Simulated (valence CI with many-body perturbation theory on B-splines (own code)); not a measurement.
## E1 line list for Rf98+

Method: relativistic CI+MBPT: four valence electrons over a frozen Dirac-Fock core [He], radial functions for each j: 11 s, 11 p, 9 d, 7 f, 5 g, 2 h, 1 i, with the one-electron correlation potential Σ1, the two-electron term Σ2, the three-electron term Σ3, Breit, model QED; selected CI, second order for the rest (own B-spline code, finite nucleus).

No measured spectrum was set against this ion. As an estimate, large intervals hold to a few tenths of a per cent, small ones and those within an open d or f shell to about a per cent.

Lines 201 to 250 of 289 in falling wavelength, among levels below 33673 eV, chosen from the strongest by gf and those to the six lowest levels. Wavelengths and rates use the calculated energies. Electric multipoles are in the length gauge, E1 and E2 with the static RPA response of the core. Weak lines are less certain than strong ones. Lines between different terms over intervals too small for the method are left out, as are lines whose strength nearly cancels. The highest levels of a list are the least certain.

Levels are named by their leading jj configuration (3d3/2^4 stands for four electrons in 3d with j = 3/2), which in mixed levels can hold well under half, so a name can repeat and another be missing. Letters in brackets count levels of one name in rising energy.

| λ vac (nm) | Upper | Lower | A (s⁻¹) | S (a.u.) with core polarisation | S without |
| --- | --- | --- | --- | --- | --- |
| 0.06535 | (2s^2 2p1/2 3p3/2) J=2 | (2s 2p1/2^2 2p3/2) J=2 | 1.70e+11 | 1.17e-07 | 1.17e-07 |
| 0.06534 | (2s^2 2p1/2 3p3/2) J=1 | (2s 2p1/2^2 2p3/2) J=2 | 8.81e+10 | 3.64e-08 | 3.64e-08 |
| 0.06379 | (2s 2p1/2^2 3d3/2) J=1 | (2s 2p1/2^2 2p3/2) J=1 | 8.42e+14 | 3.24e-04 | 3.24e-04 |
| 0.06378 | (2s 2p1/2^2 3d3/2) J=2 | (2s 2p1/2^2 2p3/2) J=1 | 7.61e+13 | 4.88e-05 | 4.88e-05 |
| 0.06332 | (2s 2p1/2^2 3d3/2) J=1 | (2s 2p1/2^2 2p3/2) J=2 | 1.77e+14 | 6.67e-05 | 6.67e-05 |
| 0.06331 | (2s 2p1/2^2 3d3/2) J=2 | (2s 2p1/2^2 2p3/2) J=2 | 1.00e+15 | 6.28e-04 | 6.28e-04 |
| 0.06328 | (2s^2 2p1/2 3d3/2) J=2 | (2s^2 2p1/2 2p3/2) J=2 | 9.61e+14 | 6.01e-04 | 6.01e-04 |
| 0.06324 | (2s^2 2p1/2 3d3/2) J=2 | (2s^2 2p1/2 2p3/2) J=1 | 1.08e+14 | 6.73e-05 | 6.73e-05 |
| 0.06319 | (2s^2 2p1/2 3d3/2) J=1 | (2s^2 2p1/2 2p3/2) J=2 | 1.73e+14 | 6.46e-05 | 6.46e-05 |
| 0.06315 | (2s^2 2p1/2 3d3/2) J=1 | (2s^2 2p1/2 2p3/2) J=1 | 8.95e+14 | 3.34e-04 | 3.34e-04 |
| 0.06216 | (2s 2p1/2^2 3d5/2) J=2 | (2s 2p1/2^2 2p3/2) J=1 | 5.59e+15 | 3.31e-03 | 3.31e-03 |
| 0.06199 | (2s 2p1/2^2 3p3/2) J=2 | (2s^2 2p1/2 2p3/2) J=2 | 1.73e+13 | 1.02e-05 | 1.02e-05 |
| 0.06195 | (2s 2p1/2^2 3p3/2) J=2 | (2s^2 2p1/2 2p3/2) J=1 | 1.52e+14 | 8.94e-05 | 8.94e-05 |
| 0.06194 | (2s 2p1/2^2 3p3/2) J=1 | (2s^2 2p1/2 2p3/2) J=2 | 2.97e+11 | 1.05e-07 | 1.05e-07 |
| 0.06190 | (2s 2p1/2^2 3p3/2) J=1 | (2s^2 2p1/2 2p3/2) J=1 | 6.26e+11 | 2.20e-07 | 2.20e-07 |
| 0.06178 | (2s 2p1/2^2 3d5/2) J=3 | (2s 2p1/2^2 2p3/2) J=2 | 6.25e+15 | 5.09e-03 | 5.09e-03 |
| 0.06170 | (2s 2p1/2^2 3d5/2) J=2 | (2s 2p1/2^2 2p3/2) J=2 | 5.74e+14 | 3.33e-04 | 3.33e-04 |
| 0.06169 | (2s^2 2p1/2 3d5/2) J=3 | (2s^2 2p1/2 2p3/2) J=2 | 6.26e+15 | 5.08e-03 | 5.08e-03 |
| 0.06169 | (2s^2 2p1/2 3d5/2) J=2 | (2s^2 2p1/2 2p3/2) J=2 | 6.25e+14 | 3.62e-04 | 3.62e-04 |
| 0.06165 | (2s^2 2p1/2 3d5/2) J=2 | (2s^2 2p1/2 2p3/2) J=1 | 5.54e+15 | 3.21e-03 | 3.21e-03 |
| 0.05335 | (2p3/2^4) J=0 | (2s 2p1/2^2 2p3/2) J=1 | 4.55e+07 | 3.41e-12 | 3.41e-12 |
| 0.05330 | (2s 2p3/2^3) J=1 | (2s^2 2p1/2^2) J=0 | 1.55e+07 | 3.48e-12 | 3.48e-12 |
| 0.05119 | (2s^2 2p3/2 3p1/2) J=2 | (2s 2p1/2^2 2p3/2) J=1 | 8.31e+12 | 2.75e-06 | 2.75e-06 |
| 0.05119 | (2s^2 2p3/2 3p1/2) J=1 | (2s 2p1/2^2 2p3/2) J=1 | 2.72e+12 | 5.40e-07 | 5.40e-07 |
| 0.05089 | (2s^2 2p3/2 3p1/2) J=2 | (2s 2p1/2^2 2p3/2) J=2 | 4.77e+12 | 1.55e-06 | 1.55e-06 |
| 0.05088 | (2s^2 2p3/2 3p1/2) J=1 | (2s 2p1/2^2 2p3/2) J=2 | 8.70e+12 | 1.70e-06 | 1.70e-06 |
| 0.05084 | (2s 2p1/2 2p3/2 3s) J=2 [a] | (2s 2p1/2^2 2p3/2) J=1 | 3.26e+12 | 1.06e-06 | 1.05e-06 |
| 0.05073 | (2s 2p1/2 2p3/2 3s) J=1 [a] | (2s 2p1/2^2 2p3/2) J=1 | 5.42e+11 | 1.05e-07 | 1.05e-07 |
| 0.05066 | (2s 2p1/2 2p3/2 3s) J=2 [b] | (2s 2p1/2^2 2p3/2) J=1 | 3.05e+13 | 9.77e-06 | 9.75e-06 |
| 0.05054 | (2s 2p1/2 2p3/2 3s) J=2 [a] | (2s 2p1/2^2 2p3/2) J=2 | 1.38e+14 | 4.40e-05 | 4.39e-05 |
| 0.05046 | (2s 2p1/2 2p3/2 3s) J=3 | (2s 2p1/2^2 2p3/2) J=2 | 2.62e+14 | 1.16e-04 | 1.16e-04 |
| 0.05046 | (2s 2p1/2 2p3/2 3s) J=1 [b] | (2s 2p1/2^2 2p3/2) J=1 | 2.02e+14 | 3.84e-05 | 3.83e-05 |
| 0.05045 | (2s 2p1/2 2p3/2 3s) J=0 | (2s 2p1/2^2 2p3/2) J=1 | 2.49e+14 | 1.58e-05 | 1.57e-05 |
| 0.05043 | (2s^2 2p1/2 3s) J=1 | (2s^2 2p1/2^2) J=0 | 2.27e+14 | 4.30e-05 | 4.29e-05 |
| 0.05043 | (2s 2p1/2 2p3/2 3s) J=1 [a] | (2s 2p1/2^2 2p3/2) J=2 | 2.17e+14 | 4.12e-05 | 4.11e-05 |
| 0.05042 | (2s 2p1/2 2p3/2 3s) J=2 [c] | (2s 2p1/2^2 2p3/2) J=1 | 2.02e+14 | 6.39e-05 | 6.37e-05 |
| 0.05041 | (2s 2p1/2 2p3/2 3s) J=1 [c] | (2s 2p1/2^2 2p3/2) J=1 | 5.71e+13 | 1.08e-05 | 1.08e-05 |
| 0.05036 | (2s 2p1/2 2p3/2 3s) J=2 [b] | (2s 2p1/2^2 2p3/2) J=2 | 1.14e+14 | 3.59e-05 | 3.58e-05 |
| 0.05019 | (2s^2 2p3/2 3s) J=2 | (2s^2 2p1/2 2p3/2) J=2 | 1.55e+14 | 4.82e-05 | 4.81e-05 |
| 0.05016 | (2s^2 2p3/2 3s) J=2 | (2s^2 2p1/2 2p3/2) J=1 | 1.48e+14 | 4.60e-05 | 4.59e-05 |
| 0.05016 | (2s 2p1/2 2p3/2 3s) J=1 [b] | (2s 2p1/2^2 2p3/2) J=2 | 2.20e+11 | 4.10e-08 | 4.08e-08 |
| 0.05016 | (2s^2 2p3/2 3s) J=1 | (2s^2 2p1/2 2p3/2) J=2 | 2.50e+14 | 4.68e-05 | 4.67e-05 |
| 0.05013 | (2s^2 2p3/2 3s) J=1 | (2s^2 2p1/2 2p3/2) J=1 | 5.85e+13 | 1.09e-05 | 1.09e-05 |
| 0.05012 | (2s 2p1/2 2p3/2 3s) J=2 [c] | (2s 2p1/2^2 2p3/2) J=2 | 4.48e+11 | 1.39e-07 | 1.38e-07 |
| 0.05011 | (2s 2p1/2 2p3/2 3s) J=1 [c] | (2s 2p1/2^2 2p3/2) J=2 | 1.35e+12 | 2.51e-07 | 2.50e-07 |
| 0.04997 | (2s^2 2p1/2 4p1/2) J=1 | (2s 2p1/2^2 2p3/2) J=1 | 4.90e+11 | 9.06e-08 | 9.04e-08 |
| 0.04991 | (2s^2 2p1/2 4p1/2) J=0 | (2s 2p1/2^2 2p3/2) J=1 | 1.66e+11 | 1.02e-08 | 1.02e-08 |
| 0.04968 | (2s^2 2p1/2 4p1/2) J=1 | (2s 2p1/2^2 2p3/2) J=2 | 9.18e+10 | 1.67e-08 | 1.67e-08 |
| 0.04917 | (2s 2p1/2 2p3/2 3p1/2) J=1 [a] | (2s^2 2p1/2 2p3/2) J=2 | 2.52e+14 | 4.43e-05 | 4.43e-05 |
| 0.04916 | (2s 2p1/2 2p3/2 3p1/2) J=2 [a] | (2s^2 2p1/2 2p3/2) J=2 | 1.23e+13 | 3.59e-06 | 3.59e-06 |

Timing: the calculation behind this took 2.7 min of wall time on one thread of Arm Neoverse V1. The host was shared with other jobs.
